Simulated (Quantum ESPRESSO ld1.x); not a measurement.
Values are calculated unless marked as measured or tabulated.
Sr V, 34 electrons, occupied as [Ar] 3d9.5 4s2 4p4 5p0.5 (fractional occupations, a model configuration). Code: ld1.x of Quantum ESPRESSO 7.5. Model: scalar-relativistic Kohn-Sham, LDA (Slater exchange, Perdew-Wang correlation), spin-polarised, spherical densities, point nucleus; open shells are filled with parallel spins first.

Unscreened Slater integrals over Kohn-Sham orbitals (eV). They are taken over the spin-up orbitals. Empty in this configuration: 4d.

integral     value
F0(5p,5p)   7.7792
F2(5p,5p)   4.2054
F0(5p,4p)   9.6792
F2(5p,4p)   2.8839
G0(5p,4p)  0.64954
G2(5p,4p)  0.86984
F0(5p,4s)   9.8214
G1(5p,4s)  0.96194
F0(5p,3d)   10.717
F2(5p,3d)   1.2201
G1(5p,3d)  0.36288
G3(5p,3d)  0.36184
F0(5p,4d)   9.2757
F2(5p,4d)   3.4502
G1(5p,4d)   1.4328
G3(5p,4d)   1.2969
F0(4p,4p)   17.480
F2(4p,4p)   9.2745
F0(4p,4s)   18.297
G1(4p,4s)   12.448
F0(4p,3d)   22.519
F2(4p,3d)   5.2842
G1(4p,3d)   1.7626
G3(4p,3d)   1.6829
F0(4p,4d)   15.233
F2(4p,4d)   7.6254
G1(4p,4d)   9.4637
G3(4p,4d)   5.8351
F0(4s,4s)   19.266
F0(4s,3d)   24.439
G2(4s,3d)   2.1315
F0(4s,4d)   15.736
G2(4s,4d)   6.7933
F0(3d,3d)   50.647
F2(3d,3d)   24.668
F4(3d,3d)   15.610
F0(3d,4d)   18.312
F2(3d,4d)   3.4518
F4(3d,4d)   1.5142
G0(3d,4d)   1.2034
G2(3d,4d)   1.3213
G4(3d,4d)  0.98533
F0(4d,4d)   13.729
F2(4d,4d)   7.0990
F4(4d,4d)   4.7165

Derived for the open shells (J is the average intra-shell exchange parameter used in DFT+U). 3d: Racah B = F2/49 - 5 F4/441 = 0.3265 eV, C = 35 F4/441 = 1.239 eV, C/B = 3.79, F4/F2 = 0.633, J = (F2 + F4)/14 = 2.877 eV. 4p: J = F2/5 = 1.855 eV. 5p: J = F2/5 = 0.8411 eV.

The calculation behind this took 0.87 s of wall time on one thread of Intel Xeon at 2.6 GHz. The host was shared with other jobs.
